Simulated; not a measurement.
Rf V, 100 electrons, occupied as [Rn] 5f14.

Method: non-relativistic Kohn-Sham, RPBE, spin-polarised, spherical densities, point nucleus; relativity is left out, which matters for an element this heavy; computed with a radial shooting solver on a logarithmic mesh with Libxc functionals.

Energy parts (Ry):
| part | energy |
|---|---|
| total | -68679.0215 |
| kinetic | 68666.9687 |
| electron-nucleus | -162702.8641 |
| Hartree | 26422.1287 |
| exchange-correlation | -1065.2547 |

Orbitals (lengths in bohr, moments of r in powers of bohr; <r^-3> diverges for s and p1/2; r(90%) holds 90 % of the orbital's charge):
1s: occ. 2; eigenvalue (Ry) -9527.288; <r^2> 0.0002818; r(90%) 0.0258
2s: occ. 2; eigenvalue (Ry) -1695.959; <r^2> 0.004288; r(90%) 0.0926
2p: occ. 6; eigenvalue (Ry) -1647.685; <r^2> 0.003138; r(90%) 0.0821; <r^-3> 41260
3s: occ. 2; eigenvalue (Ry) -446.5832; <r^2> 0.02536; r(90%) 0.217
3p: occ. 6; eigenvalue (Ry) -422.3219; <r^2> 0.02299; r(90%) 0.209; <r^-3> 9592
3d: occ. 10; eigenvalue (Ry) -377.0142; <r^2> 0.01719; r(90%) 0.187; <r^-3> 1770
4s: occ. 2; eigenvalue (Ry) -121.7574; <r^2> 0.1091; r(90%) 0.442
4p: occ. 6; eigenvalue (Ry) -110.0639; <r^2> 0.1081; r(90%) 0.443; <r^-3> 2631
4d: occ. 10; eigenvalue (Ry) -88.13856; <r^2> 0.1041; r(90%) 0.442; <r^-3> 453.4
4f: occ. 14; eigenvalue (Ry) -57.36771; <r^2> 0.09129; r(90%) 0.428; <r^-3> 124.8
5s: occ. 2; eigenvalue (Ry) -29.21450; <r^2> 0.4333; r(90%) 0.875
5p: occ. 6; eigenvalue (Ry) -24.32855; <r^2> 0.4628; r(90%) 0.910; <r^-3> 691.3
5d: occ. 10; eigenvalue (Ry) -15.57937; <r^2> 0.5443; r(90%) 1.00; <r^-3> 103.1
6s: occ. 2; eigenvalue (Ry) -6.28829; <r^2> 2.125; r(90%) 1.95
5f: occ. 14; eigenvalue (Ry) -4.94309; <r^2> 0.9080; r(90%) 1.35; <r^-3> 18.03
6p: occ. 6; eigenvalue (Ry) -4.86906; <r^2> 2.591; r(90%) 2.17; <r^-3> 109.5
6d: occ. 0; eigenvalue (Ry) -2.75981; <r^2> 4.463; r(90%) 2.92; <r^-3> 10.16
7s: occ. 0; eigenvalue (Ry) -2.24217; <r^2> 9.930; r(90%) 4.17

The highest occupied level is 6p at -66.247 eV. Virial ratio -V/T = 2.00018. The electron density at the nucleus is 8.153e+05 e/bohr^3.

Time and hardware: the calculation behind this took 0.39 s of wall time on one thread (processor not recorded).
